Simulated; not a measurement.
**Relative stability**

The two ends of one reaction step of C2H4BrF, closed shell (PBE0-D4/def2-TZVP).

A:

| atom | x (Å) | y (Å) | z (Å) |
| --- | --- | --- | --- |
| Br1 | -1.5603 | -1.5029 | 0.5036 |
| C2 | -0.4959 | -0.1696 | -0.4512 |
| H3 | -0.2158 | -0.6573 | -1.3847 |
| F4 | -1.2978 | 0.8876 | -0.7475 |
| C5 | 0.6737 | 0.2748 | 0.3715 |
| H6 | 1.2384 | 1.0223 | -0.1919 |
| H7 | 1.3245 | -0.5711 | 0.5916 |
| H8 | 0.3333 | 0.7162 | 1.3085 |

B:

```json
{"atom": "Br1", "x (Å)": "-1.6419", "y (Å)": "-1.1435", "z (Å)": "2.2588"}
{"atom": "C2", "x (Å)": "0.0446", "y (Å)": "0.1200", "z (Å)": "-1.0570"}
{"atom": "H3", "x (Å)": "0.0382", "y (Å)": "-0.8084", "z (Å)": "-1.6180"}
{"atom": "F4", "x (Å)": "-0.8736", "y (Å)": "0.9782", "z (Å)": "-1.4939"}
{"atom": "C5", "x (Å)": "0.8487", "y (Å)": "0.4014", "z (Å)": "-0.0482"}
{"atom": "H6", "x (Å)": "0.8060", "y (Å)": "1.3564", "z (Å)": "0.4601"}
{"atom": "H7", "x (Å)": "1.5858", "y (Å)": "-0.3279", "z (Å)": "0.2586"}
{"atom": "H8", "x (Å)": "-0.8079", "y (Å)": "-0.5760", "z (Å)": "1.2396"}
```

Computed with an electronic-structure code (basis: def2-TZVPP); correlated methods freeze the cores. Filled d shells of the heavier atoms are correlated. The def2 sets are not built for correlating such inner shells, so the correlated values are less sure here. B3LYP uses VWN-RPA correlation.

Which structure is lower at CCSD(T), and by how much? (An estimate is asked for; the value comes from the calculation.)

Computed: A, by 0.888 eV (electronic energy, against the other). By their contacts, A is C₂H₄BrF (CC(F)Br) and B is a complex of C₂H₃F (C=CF) + HBr.

All methods give the same order:

```tsv
method	E(B) − E(A) (eV)
SPW92	1.106
PBE-D4	0.909
BLYP-D4	0.733
r2SCAN-D4	0.959
B97M-V	0.894
PBE0-D4	1.001
B3LYP-D4	0.823
r2SCAN0-D4	1.021
BHLYP-D4	0.922
CAM-B3LYP-D4	0.886
wB97X-V	1.014
wB97M-V	0.928
B2PLYP	0.855
PBE-QIDH	1.058
RPA on PBE	0.892
HF	0.798
MP2	0.978
CCSD	0.892
CCSD(T)	0.888
```

T1 diagnostic: at most 0.010.

For scale, one of the runs: CCSD(T)/def2-TZVPP, 197 basis functions, launched by `dft run in.yaml --threads 4 --pin off --events-out ev --progress --plain --max-ram 9574MiB`. Time: 67 s of wall clock on 4 CPU threads of an Arm Neoverse V2; the host was shared. Peak host memory: 2.6 GiB.
